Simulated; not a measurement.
Reaction (formal exchange of groups at a C–O bond): `[SiH3]C[O][AlH][SiH3]` + `O[SiH2]F` → `O[SiH](F)C[SiH3]` + `[OH][AlH][SiH3]`

Program: an electronic-structure code. Geometries: PBE0-D4/def2-TZVP. ΔE: electronic, gas phase. CBS: MP2 limit from def2 TZ/QZ plus the TZ coupled-cluster correction, frozen cores. Functionals use def2-TZVPP. B3LYP here is the variant with VWN-RPA as its local correlation; programs differ in this. Each species was taken in one conformer, which may not be the lowest.

`[SiH3]C[O][AlH][SiH3]`:

Z-matrix (Å, degrees):
```
Si
C 1 1.890
H 1 1.491 2 107.7
H 1 1.489 2 111.2 3 119.7
H 1 1.486 2 110.5 3 -118.5
O 2 1.408 1 109.7 3 57.5
H 2 1.099 1 109.2 3 -65.7
H 2 1.096 1 110.3 3 177.7
Al 6 1.694 2 133.7 1 -88.0
Si 9 2.455 6 118.4 2 -2.3
H 9 1.581 6 115.1 2 177.4
H 10 1.491 9 112.0 6 -9.0
H 10 1.492 9 110.7 6 110.8
H 10 1.491 9 111.9 6 -129.9
```

`O[SiH2]F`:

```xyz
6

O     0.666   -0.981    0.462
Si   -0.183    0.346    0.045
F    -1.607   -0.054   -0.556
H     1.027   -1.539   -0.227
H    -0.405    1.105    1.289
H     0.502    1.123   -1.014
```

`O[SiH](F)C[SiH3]`:

```xyz
12

O    -2.557    0.479   -0.807
Si   -1.013    0.812   -0.389
F    -0.231    1.406   -1.653
C    -0.066   -0.671    0.187
Si    1.725   -0.353    0.650
H    -2.730   -0.227   -1.431
H    -1.103    1.874    0.632
H    -0.585   -1.084    1.059
H    -0.086   -1.442   -0.593
H     2.319   -1.564    1.276
H     1.809    0.769    1.623
H     2.517    0.000   -0.555
```

`[OH][AlH][SiH3]`:

Z-matrix (Å, degrees):
```
Si
Al 1 2.447
H 1 1.492 2 110.4
H 1 1.488 2 112.9 3 -120.8
H 1 1.492 2 110.7 3 118.0
O 2 1.698 1 116.2 3 114.7
H 2 1.590 1 124.9 3 -65.0
H 6 0.956 2 123.1 1 -179.6
```

```csv
level,ΔE (eV)
PBE-D4,-1.28
B3LYP-D4,-1.24
ωB97X-V,-1.29
B2PLYP,-1.30
r2SCAN,-1.36
HF/def2-QZVPP,-1.24
MP2/CBS(def2),-1.45
CCSD/CBS(def2),-1.37
```

Problem. What does CCSD(T)/CBS give? (Best estimate.)

Solution. The program gave: -1.37 eV. The listed levels differ from it by 0.09, 0.13, 0.08, 0.07, 0.01, 0.13, -0.08, 0.00 eV.

Largest T1 diagnostic among the species: 0.014.

In def2-TZVPP, CCSD(T) changes the Hartree–Fock value by −0.09 eV (the triples alone add +0.00 eV) and MP2 changes it by −0.17 eV. From PBE to PBE0 (25 % exact exchange), in def2-TZVPP and without D4, ΔE moves by −0.06 eV.

CCSD(T)/CBS has its own doubt, a few kJ/mol and more with outer-core shells, so smaller differences from it don't rank the levels.

Wall times of runs on species here (6 to 14 atoms): PBE-D4/def2-TZVPP single point (4 runs), 1.5 to 4.1 s each on 2 to 4 threads; PBE0-D4/def2-TZVPP single point (4 runs), 1.4 to 5.5 s each on 2 to 4 threads; wB97X-V/def2-TZVPP single point (4 runs), 4.3 to 13 s each on 2 to 4 threads; MP2/def2-QZVPP single point (4 runs), 7.5 to 50 s each on 2 to 4 threads; PBE0-D4/def2-TZVP vibrational analysis (2 runs), 38 to 72 s each on 2 threads; CCSD(T)/def2-TZVPP single point (4 runs), 16 s to 18 min each on 2 to 4 threads. They ran on Arm Neoverse V1 or Arm Neoverse V2 (where recorded). Some hosts were shared, so the times are rough. The program was a development build.
